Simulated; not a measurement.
Relaxation path of H5OSi2 (intended: SMILES [SiH2]O[SiH3]) (bond Si1-O2 stretched by 0.5 A). Level of theory: B3LYP (VWN5)/def2-TZVP, unrestricted as run.

SMILES: [SiH2]O[SiH3]
```xyz
8

Si     1.9949    -0.5978     0.6205
O     -0.0691    -0.1184     0.4786
Si    -1.4733     0.3318    -0.1902
H      2.3168    -1.6010    -0.3875
H      2.7510     0.6439     0.5418
H     -1.3303     1.7179    -0.6316
H     -1.7450    -0.5550    -1.3187
H     -2.4449     0.1785     0.8873
```
Charge 0, spin multiplicity 2.

Energy above the end point at the optimiser's evaluations (trial steps that it rejected included):

```
evaluation | kcal/mol
        1 | ############################## 42.06
        3 | ######## 11.08
        5 |  0.46
        6 |  0.26
        8 |  0.13
       10 |  0.03
       12 |  0.00
       14 |  0.00
       16 |  0.00
       17 |  0.00
       19 |  0.00
       21 |  0.00
```

Distances along the way (Å):

```json
[
 {"evaluation": "1", "Si1–O2": "2.12", "Si1–H4": "1.46", "Si1–H5": "1.46"},
 {"evaluation": "5", "Si1–O2": "1.63", "Si1–H4": "1.49", "Si1–H5": "1.49"},
 {"evaluation": "9", "Si1–O2": "1.64", "Si1–H4": "1.49", "Si1–H5": "1.49"},
 {"evaluation": "13", "Si1–O2": "1.64", "Si1–H4": "1.49", "Si1–H5": "1.49"},
 {"evaluation": "17", "Si1–O2": "1.64", "Si1–H4": "1.49", "Si1–H5": "1.49"},
 {"evaluation": "21", "Si1–O2": "1.64", "Si1–H4": "1.49", "Si1–H5": "1.49"}
]
```

Outcome: the intended bonds are there; minimum (C1). <S²> = 0.75.
